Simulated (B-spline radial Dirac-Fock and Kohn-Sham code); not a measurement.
# Electron momentum distribution of Bh⁷⁰⁺: Compton profiles

System: Bh⁷⁰⁺ in the configuration [Kr] 4d1 (predicted ground configuration).

The run's input, task.json:

```json
{"items": [{
  "Z": 107,
  "q": 70,
  "cfg": [[1, 0, 2], [2, 0, 2], [2, 1, 6], [3, 0, 2], [3, 1, 6], [3, 2, 10], [4, 0, 2], [4, 1, 6], [4, 2, 1]],
  "A": 270,
  "rrms": 5.9733,
  "do": ["scatter"],
  "s": [0.0, 0.05, 0.1, 0.15, 0.2, 0.25, 0.3, 0.35, 0.4, 0.45, 0.5, 0.6, 0.7, 0.8, 0.9, 1.0, 1.1, 1.2, 1.4, 1.6, 1.8, 2.0, 2.5, 3.0, 3.5, 4.0, 5.0, 6.0],
  "pz": [0, 0.1, 0.2, 0.3, 0.4, 0.5, 0.6, 0.8, 1.0, 1.2, 1.4, 1.6, 1.8, 2.0, 2.5, 3.0, 4.0, 5.0, 7.0, 10.0, 15.0, 20.0, 30.0, 40.0, 60.0, 100.0],
  "hv_scatter": [1000, 2000, 5000, 8047.8, 10000, 17479.3, 100000, 1000000]
}]}
```

Run with: `python xray_run.py task.json out`

These are calculated numbers from a radial atomic solver; the model is the impulse approximation on Dirac-Fock densities. pz is in atomic units of momentum; subshell profiles are per electron, for a selection of subshells; open shells are spread over both j values by their weights.

| pz | J total | J 2p1/2 | J 3s1/2 | J 4p1/2 | J 4d5/2 |
| --- | --- | --- | --- | --- | --- |
| 0 | 1.096 | 0.00975 | 0.0451 | 0.0490 | 0.0401 |
| 0.6 | 1.094 | 0.00975 | 0.0449 | 0.0490 | 0.0401 |
| 0.8 | 1.092 | 0.00975 | 0.0448 | 0.0490 | 0.0401 |
| 1 | 1.090 | 0.00975 | 0.0447 | 0.0490 | 0.0401 |
| 1.2 | 1.087 | 0.00975 | 0.0445 | 0.0489 | 0.0401 |
| 1.4 | 1.084 | 0.00975 | 0.0442 | 0.0489 | 0.0401 |
| 1.6 | 1.080 | 0.00975 | 0.0440 | 0.0489 | 0.0401 |
| 1.8 | 1.075 | 0.00975 | 0.0437 | 0.0488 | 0.0401 |
| 2 | 1.070 | 0.00975 | 0.0433 | 0.0487 | 0.0401 |
| 2.5 | 1.055 | 0.00975 | 0.0424 | 0.0484 | 0.0401 |
| 3 | 1.036 | 0.00975 | 0.0412 | 0.0479 | 0.0400 |
| 4 | 0.9890 | 0.00975 | 0.0385 | 0.0460 | 0.0398 |
| 5 | 0.9301 | 0.00975 | 0.0352 | 0.0428 | 0.0391 |
| 7 | 0.7939 | 0.00974 | 0.0278 | 0.0326 | 0.0354 |
| 10 | 0.6104 | 0.00970 | 0.0171 | 0.0158 | 0.0237 |
| 15 | 0.4312 | 0.00950 | 0.00642 | 0.00490 | 0.00638 |
| 20 | 0.3050 | 0.00909 | 0.00367 | 0.00447 | 0.00278 |
| 30 | 0.1437 | 0.00762 | 0.00318 | 0.00133 | 0.00208 |
| 40 | 0.07629 | 0.00574 | 0.00158 | 0.000314 | 0.000801 |
| 60 | 0.02761 | 0.00272 | 0.000193 | 0.000241 | 8.52e-05 |
| 100 | 0.007235 | 0.000577 | 9.93e-05 | 6.44e-05 | 2.07e-06 |

J(0) = 1.096. The 4p3/2 subshell gives the largest part, 20 %.

Mean momentum ⟨p⟩ by subshell (a.u.): 1s1/2 155, 2s1/2 54.9, 2p1/2 70.1, 2p3/2 49.6, 3s1/2 26.6, 3p1/2 31.5, 3p3/2 25.6, 3d3/2 30.4, 3d5/2 28.9, 4s1/2 16.0, 4p1/2 18.0, 4p3/2 15.8, 4d3/2 17.9, 4d5/2 17.3.
